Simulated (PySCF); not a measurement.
Working out the ionisation energy of Po

Po [Xe] 4f14 5d10 6s2 6p4 (3P) → Po⁺ [Xe] 4f14 5d10 6s2 6p3 (4S). Computed with PySCF 2.14 in aug-cc-pVQZ-PP with ECP60MDF, with a scalar-relativistic core potential. Frozen: 5s2 5p6 5d10. Energies in hartree (1 hartree = 27.21139 eV):

| part | Po (lower) | Po⁺ (upper) |
| --- | --- | --- |
| UHF | -236.726880 | -236.459915 |
| CCSD correlation | -0.097782 | -0.066609 |
| (T) | -0.003255 | -0.001829 |

Question: What does Hartree-Fock give?

Answer: (-236.459915) − (-236.726880) = 0.266965 hartree = 7.264 eV.

Question: What do CCSD and CCSD(T) give?

Answer: The CCSD correlation energies differ by 0.031173 hartree = 0.848 eV and the triples by 0.001426 hartree = 0.039 eV, so CCSD gives 8.112 eV and CCSD(T) 8.151 eV.

Reference: 8.418 eV (measured; NIST Atomic Spectra Database, ionization energies), between the lowest levels; spin-orbit coupling is absent from the calculation.

What remains against the reference includes basis incompleteness, the frozen core and higher excitations.

Time and hardware: of two of the runs behind this (PySCF), the shorter took 17 s of wall time and the longer 20 s, on one thread of Arm Neoverse V1. The hosts were shared, so the times are rough. Work shared with other runs, such as the integrals, isn't counted.
